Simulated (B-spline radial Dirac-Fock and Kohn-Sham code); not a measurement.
# Compton profile of Cm²⁶⁺

System: curium as Cm²⁶⁺ in the configuration 1s2 2s2 2p6 3s2 3p6 3d10 4s2 4p6 4d10 4f14 5s2 5p6 5d2.

Input file task.json (cfg lists n, l and occupation; rrms is the nuclear radius in fm):

```json
{"items": [{
  "Z": 96,
  "q": 26,
  "cfg": [[1, 0, 2], [2, 0, 2], [2, 1, 6], [3, 0, 2], [3, 1, 6], [3, 2, 10], [4, 0, 2], [4, 1, 6], [4, 2, 10], [4, 3, 14], [5, 0, 2], [5, 1, 6], [5, 2, 2]],
  "A": 247,
  "rrms": 5.8153,
  "do": ["scatter"],
  "s": [0.0, 0.05, 0.1, 0.15, 0.2, 0.25, 0.3, 0.35, 0.4, 0.45, 0.5, 0.6, 0.7, 0.8, 0.9, 1.0, 1.1, 1.2, 1.4, 1.6, 1.8, 2.0, 2.5, 3.0, 3.5, 4.0, 5.0, 6.0],
  "pz": [0, 0.1, 0.14, 0.21, 0.3, 0.44, 0.63, 0.92, 1.3, 1.9, 2.8, 4.0, 5.8, 8.4, 12.0, 18.0, 25.0, 37.0, 53.0, 77.0, 110.0],
  "hv_scatter": [1000, 2000, 10000, 30000, 50000, 100000, 500000, 1000000]
}]}
```

Command: `python xray_run.py task.json out`

The computed values come from a radial atomic solver: the impulse approximation on relativistic Hartree-Fock (Dirac-Fock) wave functions, averaged over the configuration. pz is in atomic units of momentum; subshell profiles are per electron, for a selection of subshells; open shells are spread over both j values by their weights.

```
  pz   J total   J 4p1/2   J 4d5/2   J 5p3/2   J 5d5/2
   0     3.919    0.0667    0.0560     0.139     0.112
 0.3     3.910    0.0667    0.0560     0.139     0.112
0.44     3.899    0.0667    0.0560     0.139     0.112
0.63     3.877    0.0667    0.0560     0.138     0.112
0.92     3.829    0.0667    0.0559     0.137     0.111
 1.3     3.736    0.0665    0.0559     0.133     0.111
 1.9     3.522    0.0659    0.0559     0.116     0.108
 2.8     3.101    0.0634    0.0555    0.0761    0.0922
   4     2.568    0.0561    0.0535    0.0294    0.0524
 5.8     2.052    0.0384    0.0445    0.0142    0.0127
 8.4     1.443    0.0150    0.0241   0.00901   0.00763
  12    0.8383   0.00510   0.00622   0.00180   0.00317
  18    0.4061   0.00402   0.00237   0.00120  0.000595
  25    0.2035   0.00118   0.00180  0.000249  0.000497
  37   0.07972  0.000276  0.000453  0.000108  0.000135
  53   0.03056  0.000217  5.79e-05  5.70e-05  1.75e-05
  77   0.01094  7.47e-05  4.01e-06  1.20e-05  1.20e-06
 110  0.004021  1.73e-05    < 1e-6  1.70e-06    < 1e-6
```

J(0) = 3.919. The 5p3/2 subshell gives the largest part, 14 %.

Mean momentum ⟨p⟩ by subshell (a.u.): 1s1/2 121, 2s1/2 43.0, 2p1/2 55.6, 2p3/2 43.5, 3s1/2 21.2, 3p1/2 25.1, 3p3/2 21.5, 3d3/2 25.9, 3d5/2 24.8, 4s1/2 11.4, 4p1/2 12.9, 4p3/2 11.4, 4d3/2 12.9, 4d5/2 12.4, 4f5/2 13.7, 4f7/2 13.5, 5s1/2 6.31, 5p1/2 6.86, 5p3/2 6.29, 5d3/2 6.76, 5d5/2 6.60.
